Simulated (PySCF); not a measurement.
A GIAO shielding run with PySCF 2.14 (density fitting, non-relativistic, gas phase) on `C1(CC#N)(N[SiH2]S)CC1`, C5H10N2SSi:

```
$ OMP_NUM_THREADS=1 python probes_run.py task.json out

{"job": {"kind": "nmr", "xc": "PBE0", "basis": "pcSseg-1"}, "charge": 0, "multiplicity": 1}
N     -0.977804    -3.403897    -0.272363
C     -1.079187    -2.363062    -0.733639
C     -1.178910    -1.032481    -1.278811
C     -0.603332    -0.015511    -0.293245
N      0.783178    -0.233747    -0.047049
Si     1.983937     0.976098     0.115307
S      3.823444    -0.080670     0.429577
C     -1.496923     0.473590     0.814203
C     -1.144880     1.377498    -0.333574
H     -0.617287    -0.994608    -2.217385
H     -2.228888    -0.813484    -1.484533
H      0.949630    -1.138911     0.375366
H      2.058950     1.716017    -1.141567
H      1.911990     1.859661     1.275641
H      3.725835    -0.883616    -0.617652
H     -2.502420     0.087131     0.883904
H     -1.038682     0.676487     1.769351
H     -0.469993     2.195454    -0.143885
H     -1.908462     1.607302    -1.061618
```

Hardware: 1 thread of an Arm Neoverse N1, shared host. The job also computes population analyses, field gradients, ring-centre shieldings.

Question: How large is the calculation?

Answer: 84 electrons, 217 basis functions and 1161 auxiliary functions.

Question: How long does it take, and how much memory does it need?

Answer: 86 s of wall time, with 14 SCF cycles and 5 response iterations; peak memory 1 GiB. Times on a shared host scatter by some tens of per cent.
